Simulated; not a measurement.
Reaction (redistribution): `O=C[SiH2][SiH2][SiH3]` + `[OH][Zn][O][SiH3]` → `O=C[SiH2][Zn][OH]` + `[SiH3]O[SiH2][SiH3]`

Program: an electronic-structure code. Geometries: PBE0-D4/def2-TZVP. ΔE: electronic, gas phase. CBS: MP2 limit from def2 TZ/QZ plus the TZ coupled-cluster correction, frozen cores. Functionals use def2-TZVPP. B3LYP here is the variant with VWN-RPA as its local correlation; programs differ in this. Scalar relativity is left out up to krypton. One conformer a species, not always the lowest.

Problem. Is it downhill or uphill in electronic energy at CCSD(T)/CBS, and by how much? (Estimate.)

Solution. The program gave: Downhill: ΔE = -0.68 eV.

Problem. What do these levels give: PBE-D4, PBE0-D4, B3LYP-D4, ωB97X-V, ωB97M-V, B3LYP, SCS-MP2/def2-TZVPP, CCSD/def2-TZVPP, CCSD(T)/def2-TZVPP, HF/def2-QZVPP, HF/CBS(def2), MP2/CBS(def2)? (Best estimate.)

Solution. Computed: PBE-D4 -0.68, PBE0-D4 -0.70, B3LYP-D4 -0.79, ωB97X-V -0.71, ωB97M-V -0.80, B3LYP -0.82, SCS-MP2/def2-TZVPP -0.68, CCSD/def2-TZVPP -0.68, CCSD(T)/def2-TZVPP -0.65, HF/def2-QZVPP -0.84, HF/CBS(def2) -0.83, MP2/CBS(def2) -0.69 eV.

Largest T1 diagnostic among the species: 0.017.

In def2-TZVPP, CCSD(T) changes the Hartree–Fock value by +0.20 eV (the triples alone add +0.03 eV) and MP2 by +0.19 eV.

Wall-clock times of runs on species here (8 to 13 atoms): PBE-D4/def2-TZVPP single point (4 runs), 1.6 to 3.9 s each; CCSD(T)/def2-TZVPP single point (2 runs), 74 s to 5.5 min each. They ran on 4 threads of Arm Neoverse V1 or Arm Neoverse V2 (where recorded). Some hosts were shared, so the times are rough. The program was a development build.
